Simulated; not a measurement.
A series of C-C bond dissociation energy values:

A. CCCC(C)=O -> [CH2]CC + C[C]=O
B. CCCC → [CH3] (CH3) + [CH2]CC
C. CCC(O)CC → [CH3] (CH3) + [CH2]C(O)CC
D. CCCCCO → [CH2]CC + [CH2]CO

Quantity: bond dissociation energy (electronic energy difference), kcal/mol. Geometries: B3LYP-D3(BJ)/def2-TZVP minima from the program, one conformer each, not searched for the lowest. Correlated levels leave the core frozen unless marked. Open shells are spin-unrestricted. No spin-orbit coupling. No relativistic terms. Basis-set limits of correlation are two-point, X^-3; Hartree-Fock from the larger set. The bracket is a focal-point correction in the basis named.

```
   HF/6-31G  PBE/def2-TZVPD  SCS-MP2/6-31G*  RI-MP2/CBS(cc-pVTZ,cc-pVQZ)+[CCSD(T)-MP2]/cc-pVTZ
-  -----------------  -----------------------  -----------------------  ----------------------------------------------------------
A               65.3                     83.0                     90.0                                                        89.4
B               63.7                     93.7                     97.0                                                        96.9
C               64.1                     93.1                     97.4                                                        97.0
D               63.2                     90.7                     97.8                                                        97.0
```
